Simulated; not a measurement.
Q: These are the eigenvalues of the occupied orbitals of an atom or ion with whole-number occupations (Ry). Calculated with a radial shooting solver on a logarithmic mesh with Libxc functionals: scalar-relativistic Kohn-Sham, PBE, spin-polarised, spherical densities, point nucleus.

| orbital | eigenvalue |
|---|---|
| 1s down | -8309.360 |
| 1s up | -8309.360 |
| 2s up | -1547.098 |
| 2s down | -1547.097 |
| 2p up | -1289.204 |
| 2p down | -1289.203 |
| 3s up | -389.0876 |
| 3s down | -389.0765 |
| 3p up | -317.3330 |
| 3p down | -317.3214 |
| 3d up | -254.2473 |
| 3d down | -254.2380 |
| 4s up | -98.39204 |
| 4s down | -98.38410 |
| 4p up | -74.95483 |
| 4p down | -74.94823 |
| 4d up | -51.07567 |
| 4d down | -51.06847 |
| 4f up | -25.63613 |
| 4f down | -25.62490 |
| 5s up | -21.66469 |
| 5s down | -21.62520 |
| 5p up | -14.48847 |
| 5p down | -14.43489 |
| 5d up | -6.86681 |
| 5d down | -6.79634 |
| 6s up | -3.39201 |
| 6s down | -3.29883 |
| 6p up | -1.67988 |
| 6p down | -1.59152 |
| 7s up | -0.32234 |
| 7s down | -0.27982 |
| 5f up | -0.20526 |
| 6d up | -0.19717 |

Which element is it, and in what charge state? The configuration may be excited. Open shells, if any, are filled with parallel spins first.

A: Z = 91, protactinium, charge 0: Pa in [Rn] 5f2 6d1 7s2. The list shows which subshells hold electrons but not how many an open one holds; the 1s level, -4154.7 hartree, gives Z - s = 91.2 by -(Z - s)^2/2, which with screening and relativity narrows Z to a few neighbours, and the depths of the outer levels then fix element, charge and occupations together.

The calculation behind this needed 0.51 s of wall time on one thread of Arm Neoverse N1. The host was shared with other jobs.
